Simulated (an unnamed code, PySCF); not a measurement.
Gas-phase reaction in SMILES: BrCl → ClBr as triplet, charge 0
All structures are relaxed separately with B3LYP-D3(BJ) in the unnamed code; no conformer search. The spin state of an ion or metal species was assumed, not searched.
Geometry of the first species:
```xyz
2

Cl     0.0000     0.0000    -1.4574
Br     0.0000     0.0000     0.7079
```
Charge 0, spin multiplicity 1.

Property: adiabatic triplet-singlet gap (0 K, with B3LYP-D3(BJ) harmonic zero-point energies), in kJ/mol. Cores are frozen in MP2, double hybrids, RPA and coupled cluster. Open shells: UHF or UKS. Spin-orbit coupling is left out. Frozen are the shells of the preceding noble gas and the d and f shells that filled before the atom's block. Non-relativistic. CBS marks a two-point X^-3 extrapolation of the correlation energy; Hartree-Fock from the larger set.

```csv
level,program,adiabatic triplet-singlet gap (kJ/mol)
HF/6-31G*,unnamed code,___
BLYP/def2-TZVPD,unnamed code,130.8
BP86-D4/def2-TZVPD,PySCF + dftd4,144.5
M06-L/def2-TZVPD,PySCF,___
B97M-V/def2-TZVPD,unnamed code,159.2
PBE0/6-31G*,unnamed code,153.3
PBE0-D3(BJ)/def2-TZVP,unnamed code + dftd3,168.7
PBE0/def2-TZVP,unnamed code,168.7
BHLYP-D4/def2-TZVPD,unnamed code + dftd4,172.0
TPSSh-D3(BJ)/def2-TZVPD,PySCF + dftd3,156.8
PW6B95-D4/def2-TZVPD,PySCF + dftd4,___
PW6B95/def2-TZVPD,PySCF,___
B2GP-PLYP-D3(BJ)/def2-TZVPD,unnamed code + dftd3,190.6
MP2/STO-3G,unnamed code,189.5
MP2/def2-TZVPPD,unnamed code,216.1
RI-MP2/def2-TZVPP,unnamed code,216.1
SCS-MP2/STO-3G,unnamed code,199.7
SCS-MP2/def2-SVP,unnamed code,190.6
SCS-MP2/def2-QZVPPD,unnamed code,___
CCSD/def2-QZVPP,unnamed code,195.7
"CCSD(T)/CBS(def2-TZVPPD,def2-QZVPPD)",unnamed code,203.4
```

Task: Some entries are withheld; supply them.

Result: 
- HF/6-31G*, adiabatic triplet-singlet gap (kJ/mol): 105.0
- M06-L/def2-TZVPD, adiabatic triplet-singlet gap (kJ/mol): 150.6
- PW6B95-D4/def2-TZVPD, adiabatic triplet-singlet gap (kJ/mol): 169.9
- PW6B95/def2-TZVPD, adiabatic triplet-singlet gap (kJ/mol): 169.5
- SCS-MP2/def2-QZVPPD, adiabatic triplet-singlet gap (kJ/mol): 223.8
